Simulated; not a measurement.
A geometry optimisation was started from the structure below. NiC, multiplicity 5.

```xyz
2

Ni    -0.0271     0.0127    -1.0172
C      0.0271    -0.0127     1.0172
```
Charge 0, spin multiplicity 5.

Task: Does this structure survive relaxation with r2SCAN/def2-TZVP, unrestricted as run, and what comes out?

Result: After 7 energy evaluations the energy has fallen by 11.2 kcal/mol and the intended bonds are there. The end point (C∞v): minimum.

Final geometry:
```xyz
2

Ni    -0.0231     0.0108    -0.8666
C      0.0231    -0.0108     0.8666
```

At this level the state lies 21.8 kcal/mol above the end found at multiplicity 1, which is a broken-symmetry solution (<S²> = 0.53), not a pure singlet. At the quintet end point <S²> = 6.02. Bonds are judged by distance (1.2 times the sum of covalent radii, 1.32 for bridging hydrogen, 1.5 where pieces are held stiffly; atoms across a flat four-ring of two O, N, S or halogen bridges, and doubly bridged s-block atoms, are not joined).
